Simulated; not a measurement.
H$_{5}$OPSeSi (`OP[SiH2][SeH]`). Total charge 0; spin multiplicity 1.

Cartesian coordinates in Å:
```
O 1.654 1.118 -0.619
P 1.291 -0.010 0.545
Si -0.962 -0.001 0.378
Se -1.603 -1.085 -1.523
H 2.343 0.774 -1.191
H 1.287 0.847 1.685
H -1.501 -0.659 1.599
H -1.538 1.361 0.232
H -0.972 -2.345 -1.106
```

(1) What are the harmonic wavenumbers in cm⁻¹ at PBE0-D4/def2-TZVP (finite differences of forces, unscaled)? (An estimate is asked.)

(2) Is this a minimum?

(3) Give the ideal-gas thermochemistry at 298.15 K and 1 bar (rigid rotor, harmonic oscillator; point group C1, symmetry number 1).

(4) Rotational constants (cm⁻¹)?

## Answers

(1) The calculation gave: 55, 110, 142, 198, 232, 376, 434, 480, 580, 676, 734, 792, 820, 908, 924, 1102, 2203, 2231, 2353, 2439, 3884.

(2) Yes, all 21 modes are real.

(3) Zero-point energy 129.6 kJ/mol; H(298) − E = 152.1 kJ/mol; entropy 370.7 J/(mol·K), of which translation 172.1, rotation 118.7, vibration 79.9; G(298) − E = 41.6 kJ/mol. Modes under 100 cm⁻¹ are hindered rotations or soft bends, so the harmonic entropy is rough.

(4) 0.1822, 0.03676, 0.03341.

Wall-clock times of runs on this molecule (9 atoms): PBE0-D4/def2-TZVP relaxation, 1.7 min; PBE0-D4/def2-TZVP vibrational analysis, 2.2 min. They ran on 4 threads of Arm Neoverse V1. The hosts were shared with other jobs. The program was a development build.
